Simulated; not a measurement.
`C[CH2][SnH2][F]` + `OC(F)(F)F` → `[F][SnH2][O]C(F)(F)F` + `CC`  (ligand exchange at the Sn–C bond)

Calculated with an electronic-structure code (gas phase, PBE0-D4/def2-TZVP geometries, no zero-point term in ΔE). CCSD(T)/CBS is the MP2 limit (def2-TZVPP, def2-QZVPP) plus CCSD(T) − MP2 in def2-TZVPP, frozen cores. This one scheme is used for every species. DFT in def2-TZVPP. B3LYP here is the variant with VWN-RPA as its local correlation; programs differ in this. def2 core potentials past Kr. For Sn outer-core shells are correlated without core-valence functions, which leaves a few kJ/mol of doubt a bond. One conformer a species, not always the lowest.

`C[CH2][SnH2][F]`:

Cartesian coordinates in Å:
```
C 1.489 -0.017 0.061
C 0.172 -0.068 0.823
Sn -1.519 -0.074 -0.482
F -1.237 1.497 -1.576
H 1.626 -0.898 -0.572
H 2.339 0.025 0.748
H 1.543 0.862 -0.585
H 0.110 -0.956 1.458
H 0.058 0.800 1.477
H -1.542 -1.360 -1.607
H -3.037 0.189 0.254
```

`OC(F)(F)F`:

```xyz
6

O    -0.885   -0.632   -0.087
C     0.276    0.038   -0.112
F     0.111    1.329   -0.431
F     1.063   -0.521   -1.012
F     0.900    0.017    1.074
H    -1.466   -0.230    0.568
```

`[F][SnH2][O]C(F)(F)F`:

```xyz
9

F     1.370    1.394    1.735
Sn    1.455    0.278    0.193
O    -0.331    0.517   -0.647
C    -1.361   -0.252   -0.359
F    -1.306   -1.440   -0.995
F    -2.503    0.330   -0.707
F    -1.436   -0.543    0.960
H     2.490    1.034   -0.904
H     1.622   -1.317    0.724
```

`CC`:

Z-matrix (Å, degrees):
```
C
C 1 1.519
H 1 1.093 2 111.4
H 1 1.093 2 111.4 3 120.0
H 1 1.093 2 111.4 3 -120.0
H 2 1.093 1 111.4 3 180.0
H 2 1.093 1 111.4 3 -60.0
H 2 1.093 1 111.4 3 60.0
```

Question: Is it downhill or uphill in electronic energy at CCSD(T)/CBS, and by how much? (Best estimate.)

Answer: Computed: Downhill: ΔE = -57.7 kJ/mol.

Question: What do these levels give: PBE-D4, r2SCAN-D4, PBE0-D4, B3LYP-D4, ωB97X-V, ωB97M-V, r2SCAN, CCSD/def2-TZVPP, SCS-MP2/def2-QZVPP, HF/CBS(def2), MP2/CBS(def2), CCSD/CBS(def2)? (Estimate.)

Answer: the program gave: PBE-D4 -54.4, r2SCAN-D4 -62.3, PBE0-D4 -52.7, B3LYP-D4 -62.8, ωB97X-V -62.7, ωB97M-V -59.3, r2SCAN -62.3, CCSD/def2-TZVPP -56.1, SCS-MP2/def2-QZVPP -60.3, HF/CBS(def2) -73.0, MP2/CBS(def2) -55.4, CCSD/CBS(def2) -58.2 kJ/mol.

Largest T1 diagnostic among the species: 0.013.

In def2-TZVPP, CCSD(T) changes the Hartree–Fock value by +14.6 kJ/mol (the triples alone add +0.5 kJ/mol) and MP2 changes it by +16.8 kJ/mol.

Wall times of runs on species here (6 to 11 atoms): PBE-D4/def2-TZVPP single point (4 runs), 0.75 to 4.3 s each on 2 to 4 threads; B3LYP-D4/def2-TZVPP single point (4 runs), 0.9 to 9.5 s each on 2 to 4 threads; B97M-V/def2-TZVPP single point (3 runs), 1.8 to 9 s each on 2 to 4 threads; MP2/def2-QZVPP single point (3 runs), 11 to 21 s each on 2 to 4 threads, plus one NVIDIA H100 GPU for one of the runs; PBE0-D4/def2-TZVP relaxation (4 runs), 2.7 s to 2.4 min each on 2 to 4 threads, plus one NVIDIA H100 GPU for one of the runs; CCSD(T)/def2-QZVPP single point, 4.8 min on 2 threads. They ran on AMD EPYC 7R13 or Arm Neoverse V1 (where recorded). Some hosts and some GPUs were shared with other jobs. The program was a development build.
